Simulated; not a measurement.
`CB[CH2][SbH2]` + H₂S → `S[CH2][SbH2]` + `BC`  (substitution at a C–B bond)

Program: an electronic-structure code. Geometries: PBE0-D4/def2-TZVP. ΔE: electronic, gas phase. CBS: MP2 limit from def2 TZ/QZ plus the TZ coupled-cluster correction, frozen cores. This one scheme is used for every species. Functionals use def2-TZVPP. B3LYP here is the variant with VWN-RPA as its local correlation; programs differ in this. Elements past krypton have def2 core potentials. For Sb outer-core shells are correlated without core-valence functions, which leaves a few kJ/mol of doubt a bond. One conformer a species, not always the lowest.

```
             level  ΔE (kJ/mol)
            PBE-D4        106.6
          B3LYP-D4        100.3
            B2PLYP         98.9
             B3LYP         95.6
SCS-MP2/def2-TZVPP         98.8
    MP2/def2-QZVPP        105.3
SCS-MP2/def2-QZVPP         97.6
    CCSD/CBS(def2)        101.0
```

Q: What does CCSD(T)/CBS give? (Best estimate.)

A: The calculation gave: +103.7 kJ/mol. The listed levels differ from it by 2.9, -3.4, -4.8, -8.1, -4.9, 1.6, -6.1, -2.7 kJ/mol.

Largest T1 diagnostic among the species: 0.013.

The D4 term adds +4.7 kJ/mol with B3LYP and +2.9 kJ/mol with PBE0; it sums over pairs of atoms, weighted by their polarisabilities, and B3LYP, whose exchange is more repulsive, gets the larger term. In def2-TZVPP, CCSD(T) changes the Hartree–Fock value by +22.1 kJ/mol (the triples alone add +2.7 kJ/mol) and MP2 changes it by +22.9 kJ/mol.

CCSD(T)/CBS has its own doubt, a few kJ/mol and more with outer-core shells, so smaller differences from it don't rank the levels.

Wall-clock times of runs on species here (3 to 12 atoms): PBE-D4/def2-TZVPP single point (4 runs), 0.2 to 3 s each; B3LYP-D4/def2-TZVPP single point (4 runs), 0.25 to 5.5 s each; PBE0-D4/def2-TZVP relaxation (4 runs), 0.6 to 47 s each; CCSD(T)/def2-TZVPP single point (4 runs), 0.3 s to 2 min each. They ran on 2 to 4 threads of Arm Neoverse V1 or Intel Xeon Platinum 8488C (where recorded). Some hosts were shared with other jobs. The program was a development build.
